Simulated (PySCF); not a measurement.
Electrostatic solvation of a mixed set.

All values: PBE0/pcSseg-1 (PySCF, non-relativistic), each on one gas-phase PBE0-D3(BJ)/def2-SVP geometry that isn't relaxed in the solvent. The solvent is an IEF-PCM continuum (cavity from Bondi-type radii × 1.2). Specific hydrogen bonds and non-electrostatic terms are outside this model.

Question: Order them by E(solvent) − E(gas) in benzene (ε = 2.271), most negative first (kcal/mol).
A. 1-cyclopropylpenta-1,3-diyne (`CC#CC#CC1CC1`)
B. `C[Si](C)(C)[C@H](F)Cl` (TMS-CHClF)
C. `[OH:1][CH:2]1[CH2:3][O:4][CH2:5]1` with H–O1–C2–C3 50°, O1–C2–C3–O4 -131°, C2–C3–O4–C5 10°, C3–O4–C5–C2 -10°, O1–C2–C5–O4 131°
D. `[O:1]=[S:2]1(=[O:3])[CH:4]=[CH:5][CH2:6][CH2:7]1` with O1–S2–C4–C5 -99°, C4–C5–C6–C7 -15°, C5–C6–C7–S2 22°, O1–S2–C7–C6 91°
E. metadifluorobenzene (`Fc1cc(ccc1)F`)

Answer: D (-5.3), C (-3.1), A (-2.2), B (-1.6), E (-1.4).

| SMILES | charge | ΔE (kcal/mol) | polarisation term (kcal/mol) | HOMO shift (eV) | dipole gas (D) | dipole solvent (D) | atoms |
| --- | --- | --- | --- | --- | --- | --- | --- |
| O=S1(=O)C=CCC1 | 0 | -5.3 | -5.8 | +0.03 | 5.40 | 6.16 | 13 |
| OC1COC1 | 0 | -3.1 | -3.3 | +0.05 | 0.75 | 0.86 | 11 |
| CC#CC#CC1CC1 | 0 | -2.2 | -2.4 | -0.10 | 0.34 | 0.39 | 16 |
| C[Si](C)(C)[C@H](F)Cl | 0 | -1.6 | -1.7 | +0.01 | 2.57 | 2.87 | 17 |
| Fc1cccc(F)c1 | 0 | -1.4 | -1.5 | +0.05 | 1.42 | 1.60 | 12 |

The polarisation term is half the interaction of the solute with the induced surface charges.

Cost: 10 timed runs behind this (PBE0/pcSseg-1 NMR shielding; inputs of 11 to 17 atoms) took 8 to 39 s of wall time each (median 20 s), on one thread of Intel Xeon 6975P-C or Intel Xeon Platinum 8488C (where recorded). Some hosts were shared with other jobs, which can slow a run.
